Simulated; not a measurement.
Values are calculated unless marked as measured or tabulated.
Code: a radial shooting solver on a logarithmic mesh with Libxc functionals. Model: scalar-relativistic Kohn-Sham, LB94 model potential, spin-polarised, spherical densities, finite nucleus; open shells are filled with parallel spins first (spin-orbit coupling, left out, can overturn this in heavy ions); Fermi nuclear charge, rms radius of each element as measured or else 0.836 A^(1/3) + 0.57 fm. Response by self-consistent Sternheimer equations with the Hartree and adiabatic LDA kernel, the relativistic mass of each level held fixed and spin-orbit coupling left out. For heavy and open-shell atoms this level of theory can miss by tens of per cent. Rank Cf, Pd, Tb2+, La+, At (NIST ground configurations) by static dipole polarisability, largest first.

Answer. Cf 87.44, La+ 38.00, At 37.01, Pd 20.94, Tb2+ 8.164 bohr^3.

Cost: 5 timed runs behind this took 1.5 to 3.5 s of wall time each (median 2 s), on one thread (processor not recorded).
